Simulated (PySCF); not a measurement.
SMILES C[Si](N)(N)N (CH9N3Si) (PBE0/def2-SVP optimised geometry):

```
14

C     -0.820     1.081     0.000
Si    -0.326    -0.732     0.000
N      1.411    -0.732     0.000
N     -0.725    -1.720     1.361
N     -1.232    -1.451    -1.296
H     -0.507     1.589    -0.928
H     -1.912     1.191     0.085
H     -0.354     1.615     0.842
H      1.912    -0.033    -0.536
H      1.909    -1.615    -0.014
H     -0.225    -1.597     2.233
H     -1.686    -1.999     1.513
H     -1.386    -0.927    -2.151
H     -1.114    -2.437    -1.500
```

Level of theory: PBE0/def2-TZVP in PySCF.

Q: What are the frontier orbital energies and the dipole moment?

A: HOMO-2 -7.84 eV, HOMO-1 -7.04 eV, HOMO -6.69 eV, LUMO 0.82 eV, LUMO+1 1.90 eV; dipole moment 0.84 D.

On the same geometry PBE/def2-TZVP (PySCF 2.14.0) gives HOMO-2 -6.32 eV, HOMO-1 -5.61 eV, HOMO -5.25 eV, LUMO 0.02 eV, LUMO+1 1.04 eV; dipole moment 0.81 D.

Meta-Löwdin charges at PBE0/def2-TZVP: C1 -0.64, Si2 1.16, N3 -0.77, N4 -0.76, N5 -0.77, H6 0.12, H7 0.13, H8 0.13, H9 0.23, H10 0.23, H11 0.24, H12 0.24, H13 0.23, H14 0.23.
